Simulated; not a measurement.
1s eigenvalue (eV) across the periodic table, ions of charge +4 in their NIST ground configurations, period by period with the f blocks last; some elements are not shown. Calculated with a radial shooting solver on a logarithmic mesh with Libxc functionals: Dirac Kohn-Sham, LDA (Slater exchange, Perdew-Wang correlation), spin-unpolarised, spherical densities, finite nucleus; open shells fill j = l - 1/2 first; Fermi nuclear charge, rms radius of each element as measured or else 0.836 A^(1/3) + 0.57 fm.

C -354.80  N -476.37  O -616.45  F -772.47  Ne -947.06
Mg -1352.5  Al -1583.5  Si -1833.4  P -2134.5  S -2459.1  Cl -2808.1  Ar -3180.7
K -3577.1  Ca -3997.3  Sc -4441.4  Ti -4909.5  V -5406.0  Cr -5926.9  Mn -6472.3  Fe -7042.4  Co -7637.3  Ni -8257.2  Cu -8902.0  Zn -9572.1  Ga -10267  Ge -10988  As -11747  Se -12532  Br -13347  Kr -14188
Rb -15058  Sr -15955  Zr -17834  Nb -18820  Mo -19834  Tc -20877  Ru -21949  Rh -23050  Pd -24180  Ag -25341  Cd -26531  In -27752  Sn -29003  Sb -30292  Te -31613  I -32968  Xe -34354
Cs -35774  Ba -37227  Lu -63137  Hf -65164  Ta -67240  W -69357  Re -71517  Os -73720  Ir -75968  Pt -78260  Au -80598  Hg -82981  Tl -85412  Pb -87891  Bi -90423  Po -93005  At -95641  Rn -98324
Fr -101060  Ra -103860  Lr -153190  Rf -157050  Db -161000  Sg -165040  Bh -169170  Hs -173390
La -38714  Ce -40234  Pr -41782  Nd -43365  Pm -44981  Sm -46632  Eu -48319  Gd -50041  Tb -51800  Dy -53594  Ho -55427  Er -57296  Tm -59205  Yb -61151
Ac -106710  Th -109620  Pa -112580  U -115600  Np -118690  Pu -121820  Am -125030  Cm -128310  Bk -131650  Cf -135060  Es -138540  Fm -142080  Md -145710  No -149410

Time and hardware: 101 timed runs behind this took 0.03 to 4.9 s of wall time each (median 0.18 s), on one thread (processor not recorded).
